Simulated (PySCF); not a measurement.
C3H4Br2O.
Z-matrix (Å and degrees, GFN2-xTB geometry), rows numbered from 1:
```
O 
C   1  1.1947
C   2  1.5108  1  124.98
C   3  1.5152  2  111.57  1     8.66
Br  4  1.9531  3  110.68  2    72.59
Br  4  1.9539  3  110.90  2  -165.47
H   2  1.1054  1  122.14  3  -178.84
H   3  1.0937  2  109.35  1   132.11
H   3  1.0963  2  107.30  1  -111.97
H   4  1.0906  3  111.75  2   -46.14
```

The closed-shell ground state was solved at several levels (PySCF, density fitting, gas phase). The calculation is non-relativistic and has no spin–orbit coupling, an omission that weighs most on bromine.

| level | basis functions | total energy (Eh) | HOMO (eV) | LUMO (eV) | gap (eV) | dipole (D) |
| --- | --- | --- | --- | --- | --- | --- |
| wB97X-D/def2-SVPD | 197 | -5339.5489 | -9.86 | 0.39 | 10.25 | 2.80 |
| B3LYP/pcJ-1 (pcSseg-1 on Br) | 230 | -5339.7687 | -7.61 | -1.48 | 6.13 | 2.70 |

Problem. What might PBE0/pcSseg-1 (170 basis functions) give for the same quantities?

Solution. Total energy -5338.8595 Eh, HOMO -7.90 eV, LUMO -1.28 eV, gap 6.62 eV, dipole 2.76 D.

Problem. Over all these levels, which gives the widest orbital gap and which the narrowest?

Solution. wB97X-D/def2-SVPD (range-separated hybrid) has the widest, 10.25 eV, and B3LYP/pcJ-1 (pcSseg-1 on Br) (global hybrid, 20 % exact exchange) the narrowest, 6.13 eV. Functional and basis both differ between the two, so the spread mixes both effects.

Problem. How far do the dipole and the HOMO energy spread over the levels?

Solution. The dipole runs from 2.70 to 2.80 D (mean 2.75 D) and the HOMO from -9.86 to -7.61 eV.

One conformer stands for the species.

wB97X-D is run here without its empirical dispersion term; that term would change no orbital, density or response property at a fixed geometry.

Time and hardware: 3 timed runs behind this (inputs of 10 atoms) took 40 to 73 s of wall time each, on one thread (processor not recorded). Of these: PBE0/pcSseg-1 NMR shielding, 40 s; TDDFT wB97X-D/def2-SVPD, 69 s. Each time covers all that its run computed.
